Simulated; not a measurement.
The numbers below are computed, except where a source is named.
Orbital eigenvalues (eV) of the protactinium ion Pa3+, [Rn] 5f2, at several levels of relativity; Dirac values are averaged over j with weights 2j + 1. Spin-unpolarised spherical Kohn-Sham, PBE, point nucleus unless stated (finite: rms radius 5.6995 fm), a radial shooting solver on a logarithmic mesh with Libxc functionals. A level marked "c x" has the speed of light scaled by that factor and shares open shells by 2j + 1; other Dirac levels either fill j = l - 1/2 first or share by 2j + 1.

| shell | non-rel. | scalar-rel., finite nucleus | Dirac, low j first | Dirac, c x 3 | change of magnitude, last against first (%) |
|---|---|---|---|---|---|
| 4s | -1086.2 | -1359.4 | -1355.4 | -1109.1 | +2.10 |
| 4p | -960.97 | -1042.3 | -1056.7 | -969.69 | +0.91 |
| 4d | -727.75 | -717.43 | -714.35 | -726.66 | -0.15 |
| 4f | -405.41 | -371.26 | -369.05 | -401.68 | -0.92 |
| 5s | -252.35 | -316.50 | -315.23 | -257.64 | +2.10 |
| 5p | -204.50 | -219.22 | -222.38 | -206.10 | +0.78 |
| 5d | -121.34 | -115.41 | -114.61 | -120.71 | -0.53 |
| 6s | -56.235 | -67.807 | -67.471 | -57.147 | +1.62 |
| 6p | -42.710 | -44.264 | -44.778 | -42.875 | +0.39 |
| 5f | -29.986 | -24.275 | -23.961 | -29.317 | -2.23 |
| 6d (empty) | -23.083 | -21.916 | -21.818 | -22.944 | -0.60 |
| 7s (empty) | -19.019 | -21.401 | -21.356 | -19.212 | +1.01 |

Time and hardware: 4 timed runs behind this took 0.14 to 0.21 s of wall time each, on one thread (processor not recorded).
